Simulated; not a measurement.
Values are calculated unless marked as measured or tabulated.
Species: Rf. Configuration: [Rn] 5f14 6d3.5 7s0.5 (fractional occupations, a model configuration).

Level of theory: Dirac Kohn-Sham, PBEsol, spin-unpolarised, spherical densities, finite nucleus; open shells are shared between the two j in proportion to 2j + 1; Fermi nuclear charge, rms radius 5.95 fm (estimated from 0.836 A^(1/3) + 0.57 fm) (a radial shooting solver on a logarithmic mesh with Libxc functionals).

Energy parts (hartree):
| part | energy |
|---|---|
| total | -38703.8899 |
| kinetic | 51334.0907 |
| electron-nucleus | -103595.5642 |
| Hartree | 14154.3659 |
| exchange-correlation | -596.7823 |

Orbitals (lengths in bohr, moments of r in powers of bohr):
| orbital | occ. | eigenvalue (hartree) | <r> | small-component weight |
|---|---|---|---|---|
| 1s1/2 | 2 | -5772.296 | 0.01125 | 1.71e-01 |
| 2s1/2 | 2 | -1132.431 | 0.04626 | 4.13e-02 |
| 2p1/2 | 2 | -1099.116 | 0.03663 | 4.17e-02 |
| 2p3/2 | 4 | -834.9655 | 0.04864 | 3.32e-02 |
| 3s1/2 | 2 | -296.5867 | 0.1214 | 1.44e-02 |
| 3p1/2 | 2 | -280.7605 | 0.1130 | 1.44e-02 |
| 3p3/2 | 4 | -217.9897 | 0.1344 | 1.19e-02 |
| 3d3/2 | 4 | -193.1226 | 0.1151 | 1.18e-02 |
| 3d5/2 | 6 | -181.4581 | 0.1211 | 1.12e-02 |
| 4s1/2 | 2 | -80.75299 | 0.2613 | 5.48e-03 |
| 4p1/2 | 2 | -73.24131 | 0.2576 | 5.40e-03 |
| 4p3/2 | 4 | -55.90105 | 0.2978 | 4.42e-03 |
| 4d3/2 | 4 | -44.09449 | 0.2904 | 4.20e-03 |
| 4d5/2 | 6 | -41.09369 | 0.3016 | 3.98e-03 |
| 4f5/2 | 6 | -25.53499 | 0.2826 | 3.63e-03 |
| 4f7/2 | 8 | -24.68223 | 0.2880 | 3.54e-03 |
| 5s1/2 | 2 | -19.08582 | 0.5259 | 1.97e-03 |
| 5p1/2 | 2 | -15.88912 | 0.5389 | 1.86e-03 |
| 5p3/2 | 4 | -11.23150 | 0.6222 | 1.48e-03 |
| 5d3/2 | 4 | -6.56153 | 0.6730 | 1.25e-03 |
| 5d5/2 | 6 | -5.88125 | 0.7007 | 1.16e-03 |
| 5f5/2 | 6 | -0.65591 | 0.9313 | 6.91e-04 |
| 5f7/2 | 8 | -0.54633 | 0.9626 | 6.55e-04 |
| 6s1/2 | 2 | -2.77875 | 1.146 | 4.91e-04 |
| 6p1/2 | 2 | -1.78454 | 1.263 | 4.01e-04 |
| 6p3/2 | 4 | -1.03839 | 1.548 | 2.64e-04 |
| 6d3/2 | 1.4 | -0.08669 | 2.772 | 8.35e-05 |
| 6d5/2 | 2.1 | -0.05730 | 3.164 | 6.45e-05 |
| 7s1/2 | 0.5 | -0.20823 | 3.341 | 5.11e-05 |

The highest occupied level is 6d5/2 at -1.559 eV. The density falls to 0.001 e/bohr^3 at r = 4.98 bohr. The electron density at the nucleus is 1.716e+07 e/bohr^3. Summed over all electrons, <r^2> = 90.82 bohr^2, which gives a Langevin (diamagnetic) susceptibility term of -71.9 x 10^-6 cm^3/mol.

The run behind this took 0.22 s (wall time) on one thread (processor not recorded).
